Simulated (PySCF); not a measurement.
## Magnetic susceptibility: `C[SiH2]O[Si](N)(N)C#N`, C₂H₉N₃OSi₂

Molfile (atoms numbered from 1):
```
C2H9N3OSi2
     RDKit          3D

 17 16  0  0  0  0  0  0  0  0999 V2000
    2.9234    0.4043    0.0772 C   0  0  0  0  0  0  0  0  0  0  0  0
    1.6508   -0.9978    0.1398 Si  0  0  0  0  0  4  0  0  0  0  0  0
    0.1763   -0.3255    0.0977 O   0  0  0  0  0  0  0  0  0  0  0  0
   -1.3714    0.1339   -0.0135 Si  0  0  0  0  0  4  0  0  0  0  0  0
   -1.8550    0.9838   -1.4224 N   0  0  0  0  0  0  0  0  0  0  0  0
   -2.3498   -1.2746    0.0652 N   0  0  0  0  0  0  0  0  0  0  0  0
   -1.5806    1.3608    1.3904 C   0  0  0  0  0  0  0  0  0  0  0  0
   -1.7180    2.0790    2.2712 N   0  0  0  0  0  0  0  0  0  0  0  0
    3.9352    0.0111    0.0940 H   0  0  0  0  0  0  0  0  0  0  0  0
    2.8186    1.0027   -0.8244 H   0  0  0  0  0  0  0  0  0  0  0  0
    2.8163    1.0739    0.9268 H   0  0  0  0  0  0  0  0  0  0  0  0
    1.7283   -1.7532    1.3927 H   0  0  0  0  0  0  0  0  0  0  0  0
    1.7433   -1.8775   -1.0293 H   0  0  0  0  0  0  0  0  0  0  0  0
   -2.0020    0.4646   -2.2713 H   0  0  0  0  0  0  0  0  0  0  0  0
   -1.4538    1.8839   -1.6242 H   0  0  0  0  0  0  0  0  0  0  0  0
   -2.1218   -1.9814    0.7438 H   0  0  0  0  0  0  0  0  0  0  0  0
   -3.3467   -1.1761   -0.0237 H   0  0  0  0  0  0  0  0  0  0  0  0
  1  2  1  0
  2  3  1  0
  3  4  1  0
  4  5  1  0
  4  6  1  0
  4  7  1  0
  7  8  3  0
  1  9  1  0
  1 10  1  0
  1 11  1  0
  2 12  1  0
  2 13  1  0
  5 14  1  0
  5 15  1  0
  6 16  1  0
  6 17  1  0
M  END
```

Computed, not measured: GIAO B97-2/pcSseg-1 magnetisability, rotational g tensor and spin-rotation constants, non-relativistic, gas phase (PySCF). Geometry: GFN2-xTB.

(1) What are the magnetisability and the molar susceptibility?

(2) Split it along the inertial axes a, b, c into diamagnetic and paramagnetic parts about the centre of mass, with the quadrupole moment.

(3) And the rotational g tensor?

Results:

(1) Isotropic -1458 × 10⁻³⁰ J/T², or -87.8 × 10⁻⁶ cm³/mol; principal values -1525, -1448, -1402 × 10⁻³⁰ J/T², anisotropy 108 × 10⁻³⁰ J/T² (root of half the summed squared differences of the principal values). The susceptibility is in cgs units.

(2) 
| axis | χ (10⁻⁶ cm³/mol) | diamagnetic (10⁻⁶ cm³/mol) | paramagnetic (10⁻⁶ cm³/mol) | summed x² of all electrons (Å²) | quadrupole Θ (D Å) |
| --- | --- | --- | --- | --- | --- |
| a | -89.2 | -768.9 | 679.7 | 289.9 | +0.38 |
| b | -89.3 | -1508.0 | 1418.6 | 115.7 | -11.63 |
| c | -84.9 | -1720.8 | 1635.9 | 65.5 | +11.25 |

Anisotropies 2χaa − χbb − χcc = -4.2 and 2χbb − χaa − χcc = -4.6 × 10⁻⁶ cm³/mol. Θ is traceless in Buckingham's convention.

(3) 
| axis | rotational constant (GHz) | g | nuclear part | electronic part |
| --- | --- | --- | --- | --- |
| a | 1.8631 | -0.0199 | 0.5751 | -0.5949 |
| b | 0.8661 | -0.0063 | 0.5709 | -0.5772 |
| c | 0.7422 | -0.0116 | 0.5587 | -0.5704 |

Asymmetric top; isotopes 12C, 1H, 14N, 16O, 28Si; no vibrational averaging.

The PySCF run behind this (17 atoms in its input) took 37 s on one thread of Arm Neoverse V1, with a peak memory of 0.89 GiB. The host was shared with other jobs.
